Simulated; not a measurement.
Reactions of `[Cl][Mg][Cl]`.

Program: an electronic-structure code. Geometries: PBE0-D4/def2-TZVP. ΔE: electronic, gas phase. CBS: MP2 limit from def2 TZ/QZ plus the TZ coupled-cluster correction, frozen cores. This one scheme is used for every species, atoms too. No spin–orbit coupling; open shells (•) take unrestricted orbitals. Spin–orbit coupling would lower the free atoms: a little for Cl. For Mg outer-core shells are correlated without core-valence functions, so the limit isn't a true one: a few kJ/mol of doubt a bond, and 10 to 20 or more in all where bonds break to atoms. One conformer a species, not always the lowest.

| reaction | CCSD(T)/CBS(def2) (kJ/mol) |
| --- | --- |
| `[Cl][Mg][Cl]` + CH₄ → `[CH3][Mg][Cl]` + HCl | 208 |
| `[Cl][Mg][Cl]` + CH₃SH → `C[S][Mg][Cl]` + HCl | 83 |
| `[Cl][Mg][Cl]` + H₂O → `[OH][Mg][Cl]` + HCl | 79 |
| `[Cl][Mg][Cl]` → 2 Cl• + Mg (atom) | ? |
| `[Cl][Mg][Cl]` + CH₃OH → `C[O][Mg][Cl]` + HCl | ? |
| `[Cl][Mg][Cl]` + propane → `C[CH](C)[Mg][Cl]` + HCl | 235 |
| `[Cl][Mg][Cl]` + silanol → `[SiH3][O][Mg][Cl]` + HCl | 39 |
| `[Cl][Mg][Cl]` + `[SiH3]N[SiH3]` → `[SiH3][N]([SiH3])[Mg][Cl]` + HCl | 97 |
| `[Cl][Mg][Cl]` + NH₃ → `[NH2][Mg][Cl]` + HCl | ? |
| `[Cl][Mg][Cl]` + H–F → `[F][Mg][Cl]` + HCl | 23 |

Fill in the missing values. (Estimate.)

Computed: `[Cl][Mg][Cl]` → 2 Cl• + Mg (atom): +797.3 kJ/mol; `[Cl][Mg][Cl]` + CH₃OH → `C[O][Mg][Cl]` + HCl: +77.4 kJ/mol; `[Cl][Mg][Cl]` + NH₃ → `[NH2][Mg][Cl]` + HCl: +139.7 kJ/mol.

Largest T1 diagnostic: 0.011, for `O[SiH3]`.

Wall-clock times of runs on species here (2 to 12 atoms): PBE0-D4/def2-TZVP relaxation (20 runs), 0.65 to 63 s each; PBE0-D4/def2-TZVP vibrational analysis (20 runs), 0.8 s to 3.1 min each. They ran on 2 to 4 threads of various AMD EPYC, Arm Neoverse and Intel Xeon processors (where recorded). Some hosts were shared, and the program was a development build.
